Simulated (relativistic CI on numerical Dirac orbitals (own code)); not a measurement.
# One change at a time: Mc⁷⁸⁺

Base calculation: Dirac-Coulomb-Breit CI, KLI orbitals optimised for each configuration, a model potential for QED, unscaled Slater integrals.

CI space (outside the closed core [Ar] 3d10): 4s²4p⁶4d, 4s²4p⁶4f, 4s²4p⁵4d², 4s²4p⁵4d4f, 4s4p⁶4d², 4s4p⁶4d4f, 4s²4p⁶5s, 4s²4p⁶5p, 4p⁶4d³, 4p⁵4d⁴, 4p⁵4d³4f, 4s4p⁶4f², 4s4p⁵4f³, 4p⁶4f³. Double excitations out of closed p, d and f shells are left out; levels of such configurations are missing from the list, as are those of other unlisted configurations, and high levels can miss mixing partners.

The lowest level and the first level of each name with at least 55 % of one term (blank where a level has no safe partner in the second run):

```tsv
Level	Base (eV)	Shift (eV)
4s²4p⁶4d ²D3/2	0.000	0.000
4s²4p⁶4d ²D5/2	186.702	+0.001
4s²4p⁵4d² ⁴D°1/2	318.098	+0.219
4s²4p⁵4d² ⁴G°9/2	498.849	+0.219
4s²4p⁵4d² ²H°11/2	507.317	+0.219
4s²4p⁵4d² ²G°9/2	522.360	+0.219
4s²4p⁵4d² ²P°1/2	555.736	+0.219
4s²4p⁶4f ²F°5/2	585.324	+1.274
4s²4p⁶4f ²F°7/2	616.765	+1.948
4s²4p⁵4d² ⁴G°11/2	684.588	+0.219
4s²4p⁵4d4f ⁴G5/2	850.578	+2.278
4s²4p⁵4d4f ⁴D1/2	869.733	+2.277
```

At this charge energies of transitions that change n are usually good to better than 1 %, and those within a shell (Δn = 0) to a few per cent.

(1) One thing was changed in a second run, which moved the levels as shown. Which?
A. QED terms removed
B. configuration mixing switched off
C. P86 correlation estimate
D. Breit term removed

Results:

(1) C. P86 correlation estimate. A correlation estimate moves all levels of a configuration together before mixing; mixed levels move by a weighted share.

LS names give the leading component of a level, which can be under half, so a name can repeat, a term be missing and a line seem to break the LS rules.

Two timed runs behind this took 2.2 s of wall time each, on one thread of AMD EPYC 7R43 (Zen 3). The hosts were shared, so the times are rough.
